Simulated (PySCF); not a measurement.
**Computed spin Hamiltonian**

Compound: C4H5F2O3 (doublet state).
Z-matrix (Å and degrees, GFN2-xTB geometry), rows numbered from 1:
```
F 
C   1  1.3588
F   2  1.3344  1  106.47
O   2  1.3531  1  111.28  3  -117.71
C   4  1.4308  2  115.17  1   -69.47
O   5  1.3918  4  109.51  2   -64.38
C   6  1.3804  5  105.94  4   -92.42
C   7  1.4890  6  107.91  5   -11.28
O   5  1.3591  4  108.42  2   177.24
H   2  1.1064  1  107.16  3   116.55
H   5  1.0986  4  109.21  2    56.36
H   7  1.0711  6  115.20  5  -160.01
H   8  1.1003  7  112.44  6   111.91
H   8  1.0947  7  114.52  6  -122.91
```

The hyperfine couplings belong to this conformer and change with its torsions.

The species is `FC(F)O[C@@H]1O[CH]CO1` [radical].

Computed with PySCF, UKS B3LYP, pcH-1 on C F H O, non-relativistic, mean-field spin-orbit, GIAO. Isolated species at its GFN2-xTB geometry (one conformer only). The geometry wasn't refined by DFT: couplings that depend on bond lengths, twists or pyramidal angles can differ widely from those at the functional's own minimum. Stability of the SCF solution: not tested.

```
g1, g2, g3                      : 2.00219, 2.00328, 2.00409
g_iso                           : 2.00319
Form of g                       : rhombic: the two nearest values differ by 42 % of g3 − g1
⟨S²⟩                            : 0.7532 (exact 0.7500)
α and β electrons               : 36, 35
HOMO–LUMO gap, α and β orbitals : 6.81, 6.86 eV
```

Hyperfine couplings atom by atom, in mT; T1 to T3 are the principal values of the dipolar part; ρ(0) is the spin density at the nucleus (MHz turned into mT with g_iso):

```csv
atom,isotope,a_iso,T1,T2,T3,Mulliken spin population,ρ(0) (bohr⁻³)
F1,19F,-0.01,-0.04,-0.02,0.06,0.00,-0.0001
C2,13C,0.02,-0.02,-0.01,0.03,0.00,0.0006
F3,19F,0.00,-0.04,-0.02,0.06,0.00,0.0000
O4,17O,-0.03,-0.08,0.03,0.05,0.01,0.0014
C5,13C,-0.15,-0.05,-0.04,0.10,0.00,-0.0036
O6,17O,-0.75,-2.11,1.01,1.09,0.10,0.0345
C7,13C,6.43,-2.80,-2.76,5.56,0.91,0.1603
C8,13C,-0.50,-0.08,-0.04,0.12,-0.06,-0.0124
O9,17O,0.02,-0.11,0.04,0.07,0.01,-0.0009
H10,1H,0.00,-0.08,-0.07,0.15,0.00,0.0000
H11,1H,0.03,-0.10,-0.10,0.20,0.00,0.0002
H12,1H,-0.78,-1.27,-0.08,1.35,-0.02,-0.0049
H13,1H,3.58,-0.21,-0.16,0.37,0.04,0.0224
H14,1H,2.52,-0.15,-0.13,0.28,0.03,0.0158
```

Largest spin populations (Mulliken): C7 (+0.91), O6 (+0.10) and C8 (-0.06). C7 is the only atom above +0.15. The angles at C7 add up to 350.3°, so it is slightly pyramidal.

Axes: g2 points within 13° of the O6–C7 bond and g3 points within 4° of the C5–O6 bond.

Under fast tumbling the dipolar parts average out, and these isotropic splittings remain: 1 × 1H (H13, I = 1/2, 2 lines) with 3.58 mT, 1 × 1H (H14, I = 1/2, 2 lines) with 2.52 mT, 1 × 1H (H12, I = 1/2, 2 lines) with 0.78 mT and 1 × 1H (H11, I = 1/2, 2 lines) with 0.03 mT.

The 13C coupling of C7 (180.2 MHz) shows only in satellite lines or after enrichment, since that isotope makes up about 1.07 % of natural carbon.

The 17O coupling of O6 (-20.9 MHz) shows only in satellite lines or after enrichment, since that isotope makes up about 0.038 % of natural oxygen.

The PySCF run behind this (14 atoms in its input) took 2.1 min of wall time on one thread of AMD EPYC, with a peak memory of 0.96 GiB. The host was shared with other jobs, which can slow a run.
